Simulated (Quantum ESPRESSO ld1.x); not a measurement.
All-electron atom: Cl2+ in [He] 2s2 2p5.5 3s2 3p3.5 (fractional occupations, a model configuration). Method: scalar-relativistic Kohn-Sham, exchange-only LDA, spin-polarised, spherical densities, point nucleus; open shells are filled with parallel spins first; computed with ld1.x of Quantum ESPRESSO 7.5.

Unscreened Slater integrals over Kohn-Sham orbitals (eV). They are taken over the spin-up orbitals.

integral    value
F0(3p,3p)  15.947
F2(3p,3p)  8.0604
F0(3p,3s)  16.648
G1(3p,3s)  11.085
F0(3p,2p)  21.682
F2(3p,2p)  3.9656
G0(3p,2p)  1.5988
G2(3p,2p)  1.6186
F0(3s,3s)  17.455
F0(3s,2p)  23.195
G1(3s,2p)  1.8394
F0(2p,2p)  62.257
F2(2p,2p)  28.942

Derived for the open shells (J is the average intra-shell exchange parameter used in DFT+U). 2p: J = F2/5 = 5.788 eV. 3p: J = F2/5 = 1.612 eV.

Time and hardware: the calculation behind this needed 0.64 s of wall time on one thread (processor not recorded).
